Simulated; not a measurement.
Reaction (substitution at a C–O bond): `C[O][Al]([NH2])[NH2]` + `COCS` → `COCSC` + `[NH2][Al]([NH2])[OH]`

Gas-phase electronic energies from the program, PBE0-D4/def2-TZVP geometries. CBS: MP2 limit from def2 TZ/QZ plus the TZ coupled-cluster correction, frozen cores. This one scheme is used for every species. Functionals use def2-TZVPP. Each species was taken in one conformer, which may not be the lowest.

`C[O][Al]([NH2])[NH2]`:

Z-matrix (Å, degrees):
```
C
O 1 1.391
H 1 1.096 2 110.6
H 1 1.096 2 110.3 3 119.0
H 1 1.099 2 113.0 3 -120.6
Al 2 1.688 1 135.9 3 116.1
N 6 1.762 2 117.1 1 179.0
N 6 1.767 2 121.0 1 -1.0
H 7 1.005 6 125.8 2 179.3
H 7 1.006 6 123.7 2 -0.5
H 8 1.006 6 124.7 2 -1.1
H 8 1.006 6 125.3 2 179.1
```

`COCS`:

Z-matrix (Å, degrees):
```
C
O 1 1.407
H 1 1.098 2 111.0
H 1 1.095 2 111.3 3 -121.4
H 1 1.089 2 107.1 3 119.0
C 2 1.386 1 114.0 3 59.7
S 6 1.823 2 115.7 1 69.3
H 6 1.089 2 107.0 1 -169.1
H 6 1.098 2 111.8 1 -49.7
H 7 1.342 6 96.0 2 68.6
```

`COCSC`:

```xyz
13

C     1.275   -1.195    0.931
O     1.056   -0.547   -0.299
C    -0.236   -0.707   -0.793
S    -1.531    0.167    0.118
C    -1.026    1.858   -0.232
H     1.116   -2.278    0.838
H     0.610   -0.808    1.710
H     2.311   -1.009    1.211
H    -0.221   -0.343   -1.822
H    -0.544   -1.761   -0.790
H    -1.691    2.516    0.328
H     0.000    2.026    0.095
H    -1.119    2.082   -1.296
```

`[NH2][Al]([NH2])[OH]`:

Cartesian coordinates in Å:
```
N 0.144 1.702 -0.141
Al 0.263 -0.051 0.002
N -1.182 -1.065 0.100
O 1.829 -0.705 0.039
H -0.709 2.234 -0.175
H 0.942 2.311 -0.201
H -2.128 -0.722 0.080
H -1.183 -2.067 0.185
H 2.024 -1.636 0.111
```

(1) Is it downhill or uphill in electronic energy at CCSD(T)/CBS, and by how much? (An estimate is asked.)

(2) What do these levels give: PBE-D4, r2SCAN-D4, PBE0-D4, ωB97M-V, PBE, MP2/def2-TZVPP, SCS-MP2/def2-TZVPP, CCSD/def2-TZVPP, CCSD(T)/def2-TZVPP, MP2/def2-QZVPP, MP2/CBS(def2), CCSD/CBS(def2)? (An estimate is asked.)

Largest T1 diagnostic among the species: 0.011.

Answers

(1) The calculation gave: Downhill: ΔE = -14.9 kcal/mol.

(2) Computed: PBE-D4 -14.0, r2SCAN-D4 -14.0, PBE0-D4 -13.9, ωB97M-V -13.9, PBE -13.5, MP2/def2-TZVPP -15.7, SCS-MP2/def2-TZVPP -14.0, CCSD/def2-TZVPP -13.1, CCSD(T)/def2-TZVPP -13.7, MP2/def2-QZVPP -16.4, MP2/CBS(def2) -16.9, CCSD/CBS(def2) -14.4 kcal/mol.

In def2-TZVPP, CCSD(T) changes the Hartree–Fock value by −3.5 kcal/mol (the triples alone add −0.6 kcal/mol) and MP2 changes it by −5.4 kcal/mol.

Wall times of runs on species here (9 to 13 atoms): PBE-D4/def2-TZVPP single point (4 runs), 2.3 to 2.9 s each on 2 to 4 threads; r2SCAN-D4/def2-TZVPP single point (4 runs), 3.8 to 6 s each on 2 to 4 threads; wB97M-V/def2-TZVPP single point (4 runs), 9 to 14 s each on 2 to 4 threads; MP2/def2-QZVPP single point (2 runs), 25 to 31 s each on 4 threads; CCSD(T)/def2-QZVPP single point (2 runs), 29 to 37 s each on one NVIDIA H100 GPU, with 2 threads; PBE0-D4/def2-TZVP vibrational analysis (3 runs), 2.7 to 3.2 min each on 2 to 4 threads. They ran on AMD EPYC 7R13 or Arm Neoverse V1 (where recorded). Some hosts and some GPUs were shared, so the times are rough. The program was a development build.
